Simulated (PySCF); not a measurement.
## Quadrupole couplings in Pt(allyl)Br(PH3) ([PH3]->[Pt+]12([Br])<-[CH2]=[CH]->1[CH2-]->2, C3H8BrPPt)

Bonds: Pt1-C2 2.157 Å, Pt1-C3 2.121 Å, Pt1-C4 2.134 Å, Pt1-Br10 2.483 Å, Pt1-P11 2.288 Å, C2-C3 1.415 Å, C3-C4 1.424 Å. C2 carries H5, H6; C3 carries H7; C4 carries H8, H9; P11 carries H12, H13, H14.

Calculated values (PySCF 2.14.0): field gradients with picture change, PBE0/pcSseg-1 (x2c-TZVPall-2c with s functions decontracted on Br, x2c-TZVPall-2c with s functions decontracted on Pt, pcSseg-1 with s functions decontracted on P), spin–orbit X2C-1e with SNSO screening, no solvent, Gaussian nuclear model, PBE0-D3(BJ)/def2-SVP geometry.

Quadrupole moments (barn): 79Br 0.313.

**Question.** Give Vzz, the asymmetry η and eQq/h.

**Answer.** 
```json
{"nucleus": "79Br", "atoms": "Br10", "Vzz (au)": "4.570", "η": "0.13", "eQq/h (MHz)": "336.1"}
```

**Question.** Where would the pure NQR of 79Br at Br10 lie?

**Answer.** I = 3/2: ν = ½|eQq/h|(1 + η²/3)^½ = 169 MHz, an estimate for the free molecule; solids mostly lie some per cent lower.

**Question.** What do the heavy atoms' gradients become without picture change?

**Answer.** 
```tsv
atoms	with picture change	without
Pt1	2.900	4.940
Br10	4.570	4.722
```

Vzz in au. Without picture change the untransformed operator acts on decoupled orbitals, whose amplitude near the nucleus is too large.

The PySCF run behind this (14 atoms in its input) took 19 min on one thread of Arm Neoverse V1, with a peak memory of 2.3 GiB. The host was shared with other jobs, which can slow a run.
